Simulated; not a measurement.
Charge is removed step by step from the 6p down level of the radon ion Rn2+, starting from [Hg] 6p(up 3, down 1). Calculated with a radial shooting solver on a logarithmic mesh with Libxc functionals: scalar-relativistic Kohn-Sham, BLYP, spin-polarised, spherical densities, finite nucleus; Fermi nuclear charge, rms radius 5.6915 fm.

| removed (e) | E - E(0) (eV) | eigenvalue (eV) | E minus straight line (eV) |
|---|---|---|---|
| 0 | 0.000 | -24.087 | 0.000 |
| 0.1 | 2.452 | -24.981 | -0.410 |
| 0.2 | 4.994 | -25.880 | -0.731 |
| 0.3 | 7.626 | -26.785 | -0.961 |
| 0.4 | 10.348 | -27.696 | -1.100 |
| 0.5 | 13.162 | -28.612 | -1.149 |
| 0.6 | 16.068 | -29.534 | -1.105 |
| 0.7 | 19.066 | -30.462 | -0.969 |
| 0.8 | 22.157 | -31.397 | -0.740 |
| 0.9 | 25.342 | -32.337 | -0.417 |
| 1 | 28.621 | -33.283 | 0.000 |

Removing the whole electron costs 28.621 eV by Delta-SCF, against 24.087 eV from minus the eigenvalue at the starting occupation. Slater's transition state (half an electron removed) gives 28.612 eV. Integrating minus the eigenvalue over the occupation (Janak's theorem) gives 28.636 eV. In this scalar-relativistic scheme the density is built from large components alone, so the theorem holds only approximately. The mean slope of the eigenvalue, de/dn, is 9.20 eV per electron. Ionisation energy of Rn2+ in the NIST Atomic Spectra Database: 29 eV (semi-empirical).

Beside tabulated values, note that scalar-relativistic runs lack spin-orbit coupling.

Time and hardware: 11 timed runs behind this took 0.29 to 0.31 s of wall time each (median 0.3 s), on one thread (processor not recorded).
